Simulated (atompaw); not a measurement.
# PBEsol PAW (atompaw) dataset for Np (Z = 93), scalar-relativistic all-electron reference.

atompaw 4.2.0.5 input, output lines left out:

```
Np 93
GGA-PBESOL scalarrelativistic loggrid 2001 logderivrange -3 5 201
7 7 6 5 0 0
7 0 0
7 1 0
6 2 1
5 3 4
0 0 0
c
c
c
c
c
c
v
c
c
c
c
c
v
c
c
c
v
c
v
3
3.40 2.62 3.30 1.82
y
0.05
n
y
2.15
n
y
1.15
n
y
0.5
n
custom polynom2 7 10 vanderbiltortho sinc
bessel
3.40
3.36
3.40
3.40
3.40
3.40
1.94
3.40
```

All-electron outer shells of the reference configuration (PBEsol, scalar-relativistic, ld1.x):

```tsv
shell	level (eV)	outermost node (bohr)	outermost maximum (bohr)
6s	-63.34	0.76	1.32
6p	-37.29	0.87	1.58
5f	-17.53	0.43	1.02
7s	-15.08	1.69	3.13
6d	-14.29	1.04	2.24
7p	-10.07	2.10	4.02
```

What the tests gave:

```json
{
  "Cutoffs needed": "30 Ry and 160 Ry (the cutoffs (Ry, on a coarse ladder) from which the occupation-weighted sum of valence levels, in a spherical-Bessel basis at the reference potential, stays within 10 and 1 mRy of its value at 400 Ry)",
  "Ghost test": "no extra level below or beside the all-electron valence levels (s, p, d, f tested) (spherical-Bessel basis up to 400 Ry, 20 bohr box)",
  "Lowest eigenvalue of the overlap operator": "0.34 (s channel)",
  "Overlap eigenvalues printed by atompaw (projector basis)": "0.00681, 0.0873, 1.25, 3.21, 20.7, 36.9, 2.48e+03, 2.51e+03",
  "Share of each valence orbital outside the PAW sphere": "7s 48 %, 7p 78 %, 6d 21 %, 5f 1 %"
}
```

Generation and tests took about 9.2 s on one core of a shared server CPU.
